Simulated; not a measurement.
Problem. Coulomb parameter of the 6d shell of the bohrium ion Bh3+ in the model configuration [Rn] 5f14 6d2 7p2, as a second difference U = [E(n + 1) + E(n - 1) - 2 E(n)] / (1)^2 with all orbitals relaxed. "Bare": the charge of the atom changes with n. "Screened": the 7p shell takes up the change at fixed total charge, which measures U(6d,6d) + U(7p,7p) - 2 U(6d,7p). All-electron calculation, scalar-relativistic Kohn-Sham, PBE, spin-unpolarised, spherical densities, finite nucleus; Fermi nuclear charge, rms radius 5.97 fm (estimated from 0.836 A^(1/3) + 0.57 fm). Program: a radial shooting solver on a logarithmic mesh with Libxc functionals. Estimate both.

Solution. U(bare) = 11.181 eV, U(screened by 7p) = 1.376 eV, against the Slater integral F0(6d,6d) = 13.540 eV with frozen orbitals.

Time and hardware: 5 timed runs behind this needed 0.2 to 0.22 s of wall time each (median 0.21 s), on one thread (processor not recorded).
